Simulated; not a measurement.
Results of a calculation; reference values are marked as such.
Species: the astatine ion At3+. Configuration: [Hg] 6p2. Level of theory: non-relativistic Kohn-Sham, LDA (Slater exchange, Perdew-Wang correlation), spin-unpolarised, spherical densities, point nucleus; relativity is left out, which matters for an element this heavy (a radial shooting solver on a logarithmic mesh with Libxc functionals).

Radial electron density D(r) = 4 pi r^2 rho(r):

| r (bohr) | D(r) (e/bohr) |
|---|---|
| 0.0005923 | 1.759 |
| 0.0007963 | 3.072 |
| 0.001079 | 5.377 |
| 0.001451 | 9.125 |
| 0.001951 | 15.15 |
| 0.002644 | 24.74 |
| 0.003555 | 38.33 |
| 0.004817 | 56.89 |
| 0.006477 | 77.84 |
| 0.008708 | 97.25 |
| 0.0118 | 108.8 |
| 0.01587 | 108.0 |
| 0.02133 | 101.7 |
| 0.02891 | 107.6 |
| 0.03887 | 133.6 |
| 0.05226 | 155.1 |
| 0.07083 | 143.6 |
| 0.09523 | 130.4 |
| 0.1291 | 146.4 |
| 0.1735 | 130.6 |
| 0.2333 | 92.14 |
| 0.3162 | 102.5 |
| 0.4251 | 86.75 |
| 0.5715 | 41.05 |
| 0.7745 | 28.80 |
| 1.041 | 21.71 |
| 1.4 | 9.705 |
| 1.897 | 4.175 |
| 2.551 | 1.884 |
| 3.457 | 0.4246 |
| 4.648 | 0.03508 |
| 6.249 | 0.0007733 |

D(r) has 4 maxima, at r = 0.0133, 0.0548, 0.139, 0.342 bohr, and minima at 0.0229, 0.0922, 0.249 bohr, inside which lie 1.92, 11.41, 30.68 electrons.

Cost: the calculation behind this took 0.13 s of wall time on one thread (processor not recorded).
